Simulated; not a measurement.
Results of a calculation; reference values are marked as such.
Species: N4+. Configuration: [He] 2s1.

Code: a radial shooting solver on a logarithmic mesh with Libxc functionals. Model: scalar-relativistic Kohn-Sham, PBEsol, spin-polarised, spherical densities, point nucleus; open shells are filled with parallel spins first.

Energy parts (hartree):
total: -48.16849
kinetic: 48.15552
electron-nucleus: -102.92806
Hartree: 11.07751
exchange-correlation: -4.47345

Orbitals (lengths in bohr, moments of r in powers of bohr; r(90%) holds 90 % of the orbital's charge):
\begin{tabular}{lrrr}
orbital & occ. & eigenvalue (hartree) & r(90%) \\ \hline
1s up & 1 & -17.58291 & 0.409 \\
1s down & 1 & -17.53461 & 0.409 \\
2s up & 1 & -3.28046 & 1.60 \\
\end{tabular}

The highest occupied level is 2s up at -89.266 eV. Summed over all electrons, <r^2> = 1.426 bohr^2, which gives a Langevin (diamagnetic) susceptibility term of -1.13 x 10^-6 cm^3/mol. For comparison, the ionisation energy in NIST's Atomic Spectra Database is 97.890 eV (measured). In exact Kohn-Sham theory the highest level is minus the ionisation energy, but local and semilocal functionals leave it too shallow, through self-interaction and a potential that decays too fast; potentials with the right tail come closer. The density falls to 0.001 e/bohr^3 at r = 2.14 bohr. Spin moment in Bohr magnetons: 1.

The calculation behind this took 0.05 s of wall time on one thread (processor not recorded).
